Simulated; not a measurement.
Stretching the Ge1–H2 bond in GeHI (SMILES [GeH][I]) (multiplicity 1 held, fragments rigid). Energies count from the point at 1.601 Å.
Geometry at that point (charge 0, multiplicity 1):
```xyz
3

Ge    -0.9106    -0.7551     1.0568
H     -1.9308    -1.2404    -0.0782
I      0.5862     0.4793    -0.6366
```

```csv
level,energy at R = 5.125 Å (kcal/mol),cost
R-HF/def2-TZVPP,140.73,-
R-PBE/def2-TZVPP,90.76,×1
U-PBE/def2-TZVPP,67.54,-
R-r2SCAN/def2-TZVPP,98.72,×2
U-r2SCAN/def2-TZVPP,68.15,-
R-wB97X-V/def2-TZVPP,131.60,×2
U-wB97X-V/def2-TZVPP,70.57,-
R-MP2/def2-TZVPP,96.87,-
R-SCS-MP2/def2-TZVPP,89.70,-
R-CCSD(T)/def2-TZVPP,49.41,×3
U-CCSD(T)/def2-TZVPP,69.05,-
"SC-NEVPT2 on CASSCF(2,2)/def2-TZVPP",65.06,-
"FIC-NEVPT4(SD) on CASSCF(2,2)/def2-TZVPP",68.05,-
"FIC-MRCISD+Q on CASSCF(2,2)/def2-TZVPP",69.12,-
```

The rows run from 49.41 (R-CCSD(T)/def2-TZVPP) to 140.73 kcal/mol (R-HF/def2-TZVPP). The R-CCSD(T) value, far below U-CCSD(T) (69.05) and FIC-MRCISD+Q (69.12), is a failure of the method and not the bond's true energy: on a closed-shell reference, CCSD(T) turns over as the bond breaks. The 3 U-functionals in def2-TZVPP without D3 or D4 span 3.03, from U-PBE to U-wB97X-V.

Restricted levels (R-, RO-) in cc, def2 and unpolarised 6-31G sets keep to the state of the molecule at rest. U- levels take the lowest unrestricted solution at each point, which mixes spins at long bonds. Active spaces are followed from a long bond inwards. Levels need not reach the same state.

Correlated levels freeze the cores. Filled d and f shells under p-block atoms count as core.

Doubts at one or more of the structures used: a restricted determinant that unrestricted orbitals would lower (R-HF/def2-TZVPP, R-PBE/def2-TZVPP, R-r2SCAN/def2-TZVPP, R-wB97X-V/def2-TZVPP, R-MP2/def2-TZVPP, R-SCS-MP2/def2-TZVPP, R-CCSD(T)/def2-TZVPP); a spin-contaminated determinant (U-PBE/def2-TZVPP, U-r2SCAN/def2-TZVPP, U-wB97X-V/def2-TZVPP, U-CCSD(T)/def2-TZVPP); other coupled-cluster roots lie near (R-CCSD(T)/def2-TZVPP); T1 above 0.05 (R-CCSD(T)/def2-TZVPP).

Programs: an electronic-structure code (Gaussian orbitals).  In def2 rows elements past Kr take small-core potentials, without spin–orbit coupling.

Costs are rough ratios of core time to R-PBE/def2-TZVPP (about 4 s over the structures, on one shared machine); a dash marks a level with no comparable run of its own.

The program is a code for electronic structure.
